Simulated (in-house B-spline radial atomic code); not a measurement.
Checks on a self-consistent run for Np46+, [Ne] 3s2 (3p1/2)1 (3p3/2)4 3d10 4s1 4p6 4d10 4f3. Method: Dirac-Hartree-Fock, average of the jj configuration, Fermi nucleus of rms radius 5.74355 fm. Calculated with a B-spline radial code for spherical atoms.

| orbital | q | ε (Eh) | <1/r> | <r²> | small-component weight |
| --- | --- | --- | --- | --- | --- |
| 1s1/2 | 2 | -4476.28663 | 124.84 | 0.000253994 | 0.13056 |
| 2s1/2 | 2 | -911.87033 | 31.6718 | 0.00372683 | 0.030895 |
| 2p1/2 | 2 | -881.56184 | 31.569 | 0.00257245 | 0.030977 |
| 2p3/2 | 4 | -733.02489 | 23.0898 | 0.00372229 | 0.026144 |
| 3s1/2 | 2 | -290.90565 | 11.6171 | 0.0237217 | 0.010797 |
| 3p1/2 | 1 | -278.21384 | 11.5115 | 0.0213847 | 0.010734 |
| 3p3/2 | 4 | -242.37202 | 9.30009 | 0.0269502 | 0.0094031 |
| 3d3/2 | 4 | -221.22372 | 9.17365 | 0.020113 | 0.009231 |
| 3d5/2 | 6 | -214.52427 | 8.72531 | 0.0216096 | 0.008884 |
| 4s1/2 | 1 | -125.48778 | 5.30824 | 0.0991607 | 0.004444 |
| 4p1/2 | 2 | -118.85462 | 5.23798 | 0.0973447 | 0.0043938 |
| 4p3/2 | 4 | -108.04944 | 4.46175 | 0.116415 | 0.003898 |
| 4d3/2 | 4 | -98.43207 | 4.32495 | 0.109712 | 0.0037167 |
| 4d5/2 | 6 | -96.29023 | 4.16918 | 0.11517 | 0.0035995 |
| 4f5/2 | 1.2857 | -85.26221 | 3.99866 | 0.0945014 | 0.0033333 |
| 4f7/2 | 1.7143 | -84.68104 | 3.94562 | 0.0964629 | 0.0032943 |

Electron-electron repulsion V_ee = 5756.3697 hartree.

(1) What total energy follows from the eigenvalues?

(2) Does the Dirac virial theorem hold?

(3) What diamagnetic shielding (Lamb formula) and susceptibility (Langevin formula) do the radii give?

Answers

(1) The eigenvalues count the repulsion twice, so E = Σqε - V_ee = -21494.746 - 5756.370 = -27251.115 hartree; the run printed -27251.115.

(2) For a point nucleus E = -2c²Σq·w, with w the small-component weight. Here Σq·w = 0.72484 and c = 137.0360, so the ratio E/(-2c²Σq·w) is 1.001018; the finite nucleus accounts for the departure from 1.

(3) σ = (α²/3)Σq<1/r> = 717.364/(3·137.036²) = 12734 ppm, and χ = -0.79199×10⁻⁶·Σq<r²> = -2.052×10⁻⁶ cm³/mol with Σq<r²> = 2.591 bohr². Both are non-relativistic formulas without the paramagnetism of open shells; for so heavy an element the full relativistic shielding is larger by tens of per cent.

Cost: the calculation behind this needed 0.73 s of wall time on one thread (processor not recorded).
